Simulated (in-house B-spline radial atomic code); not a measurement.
Inner levels of berkelium as electrons are removed. A shift is the extra binding of the orbital against the neutral atom ([Rn] 5f9 7s2). Computed with a radial B-spline atomic code at the basis-set limit: non-relativistic Hartree-Fock, average of the configuration, point nuclei.

This level leaves out relativity, spin-orbit splitting included, which matters for heavy ions.

```tsv
ion	configuration	shift of 3s (eV)	shift of 4f (eV)	shift of 4s (eV)	radius of 3s (bohr)	radius of 4f (bohr)	radius of 4s (bohr)	Σ<r²> (bohr²)	change of density at nucleus (bohr⁻³)
Bk31+	[Kr] 4d10 4f14 5s2 5p4	888.49	860.32	855.71	0.16091	0.30806	0.33614	6.9769	293.22
Bk32+	[Kr] 4d10 4f14 5s2 5p3	933.93	903.59	898.26	0.16089	0.30744	0.33586	6.4754	332.97
Bk33+	[Kr] 4d10 4f14 5s2 5p2	979.89	947.31	941.24	0.16087	0.3068	0.33557	5.985	373.52
Bk34+	[Kr] 4d10 4f14 5s2 5p1	1026.36	991.47	984.62	0.16084	0.30616	0.33527	5.5053	414.88
Bk35+	[Kr] 4d10 4f14 5s2	1073.33	1036.06	1028.42	0.16082	0.30551	0.33496	5.0361	457.03
Bk36+	[Kr] 4d10 4f14 5s1	?	?	?	?	?	?	?	?
Bk37+	[Kr] 4d10 4f14	?	?	?	?	?	?	?	?
Bk38+	[Kr] 4d10 4f13	1249.7	1198.51	1183.21	0.16074	0.30137	0.33347	3.9939	-907.14
Bk39+	[Kr] 4d10 4f12	1332.38	1270.69	1251.1	0.16065	0.29863	0.33207	3.8415	-849.36
Bk40+	[Kr] 4d10 4f11	1416.34	1343.89	1319.77	0.16057	0.29595	0.33067	3.694	-789.74
Bk41+	[Kr] 4d10 4f10	1501.57	1418.13	1389.18	0.16048	0.29334	0.32927	3.5514	-728.31
Bk42+	[Kr] 4d10 4f9	?	?	?	?	?	?	?	?
Bk43+	[Kr] 4d10 4f8	1675.81	1569.66	1530.26	0.16028	0.28829	0.32645	3.2797	-599.94
Bk44+	[Kr] 4d10 4f7	1764.8	1646.94	1601.9	0.16018	0.28585	0.32505	3.1502	-533.03
Bk45+	[Kr] 4d10 4f6	1855.01	1725.23	1674.27	0.16007	0.28346	0.32364	3.0247	-464.31
Bk46+	[Kr] 4d10 4f5	1946.43	1804.52	1747.37	0.15996	0.28113	0.32223	2.9029	-393.76
```

(1) Fill in the row of Bk36+.

(2) Fill in the row of Bk37+.

(3) Fill in the row of Bk42+.

Answers

(1) shift of 3s (eV): 1120.59; shift of 4f (eV): 1081.51; shift of 4s (eV): 1072.06; radius of 3s (bohr): 0.16082; radius of 4f (bohr): 0.30485; radius of 4s (bohr): 0.33508; Σ<r²> (bohr²): 4.5894; change of density at nucleus (bohr⁻³): -242.5.

(2) shift of 3s (eV): 1168.32; shift of 4f (eV): 1127.38; shift of 4s (eV): 1116.08; radius of 3s (bohr): 0.16081; radius of 4f (bohr): 0.30418; radius of 4s (bohr): 0.33486; Σ<r²> (bohr²): 4.1517; change of density at nucleus (bohr⁻³): -963.09.

(3) shift of 3s (eV): 1588.07; shift of 4f (eV): 1493.38; shift of 4s (eV): 1459.35; radius of 3s (bohr): 0.16038; radius of 4f (bohr): 0.29079; radius of 4s (bohr): 0.32786; Σ<r²> (bohr²): 3.4134; change of density at nucleus (bohr⁻³): -665.04.

Cost: 17 timed runs behind this took 0.05 to 0.24 s of wall time each (median 0.08 s), on one thread (processor not recorded).
